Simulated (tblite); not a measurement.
CH8FNSi2.
Geometry (GFN2-xTB, Å), atoms numbered from 1 in this order:
```xyz
13
CH8FNSi2 angstrom
C     -1.6988    0.5627    0.4043
Si    -0.8951   -0.7642   -0.6772
N      0.8031   -0.7758   -0.3108
Si     1.8296    0.4558    0.3144
F      3.3005   -0.1992    0.2941
H     -2.7686    0.6162    0.2266
H     -1.5487    0.3548    1.4595
H     -1.2795    1.5437    0.1999
H     -1.3983   -2.1086   -0.3703
H     -1.1107   -0.4544   -2.0995
H      1.2931   -1.5985   -0.6260
H      1.5511    0.7410    1.7134
H      1.9179    1.6271   -0.5461
```

Level: GFN2-xTB in tblite, geometry and Hessian alike; calculated harmonic values, unscaled, isolated species. This tight-binding method is rough: wavenumbers can miss measured ones by several per cent, in bad cases by 10 to 20. Modes of hydrogen on silicon can be 10 to 20 % off. One conformer, not necessarily the lowest.

Harmonic wavenumbers (cm⁻¹): 29.9, 63.9, 115.9, 137.3, 187.9, 276.0, 309.3, 473.4, 543.7, 571.1, 583.7, 661.2, 702.0, 735.1, 772.5, 785.6, 809.0, 814.6, 825.6, 855.5, 1002.2, 1198.9, 1373.2, 1487.4, 1489.7, 2179.2, 2218.4, 2295.5, 2330.3, 3037.9, 3042.3, 3047.6, 3465.7.

A = 7336, B = 1431, C = 1250 MHz; mass 109.018 u (most abundant isotopes); point group C1, symmetry number 1.

Question: Zero-point energy?

Answer: Half the sum of the wavenumbers: 19211 cm⁻¹ = 229.81 kJ/mol.

Question: Give the ideal-gas entropy at 350 K and 1 bar in the rigid-rotor, harmonic-oscillator model (classical rotation).

Answer: Translation 170.70, rotation 117.46, vibration 126.30: S = 414.5 J/(mol K).

Question: And Cp and H(350 K) − H(0)?

Answer: Cp = 151.89 J/(mol K), of which vibrations give 118.63 (their classical limit is 33 R = 274.4); H(350 K) − H(0) = 33.55 kJ/mol without the zero-point energy, 21.91 from vibrations.

Question: How do the functions run with temperature in this model?

Answer: 
| T (K) | S (J/(mol K)) | Cp (J/(mol K)) | H − H(0) (kJ/mol) | G − H(0) (kJ/mol) | ln q(vib) |
| --- | --- | --- | --- | --- | --- |
| 100 | 283.7 | 72.2 | 5.37 | -23.00 | 2.02 |
| 200 | 343.3 | 104.5 | 14.15 | -54.51 | 4.36 |
| 300 | 392.1 | 137.7 | 26.31 | -91.34 | 6.58 |
| 500 | 474.5 | 184.7 | 58.96 | -178.30 | 10.81 |
| 800 | 571.1 | 225.8 | 121.08 | -335.80 | 16.52 |
| 1000 | 623.5 | 243.7 | 168.12 | -455.38 | 19.91 |

q(vib) and H(0) count from the zero-point level.

Question: Blend soft modes into free rotors: weight 1/[1 + (100 cm⁻¹/ν̃)⁴] for the oscillator and the rest for a rotor with moment μB/(μ + B), μ = h/(8π²ν), B = 10⁻⁴⁴ kg m². What vibrational entropy results?

Answer: 112.64 J/(mol K) in place of 126.30, which changes −T·S at 350 K by +4.78 kJ/mol.

Question: What must be added to the electronic energy to get the Gibbs energy at 350 K and 1 bar?

Answer: ZPE + [H(350 K) − H(0)] − T·S = 229.81 + 33.55 − 145.06 = 118.30 kJ/mol.

Hindered rotation and anharmonicity are outside this model. Other conformers, if any are populated, would add a mixing term that is left out. The structure is chiral; the term R ln 2 for an equal mix with its mirror image is left out.

Run time: the GFN2-xTB harmonic vibrations run behind this (13 atoms in its input) took 0.56 s on one thread of Arm Neoverse N1. The host was shared with other jobs.
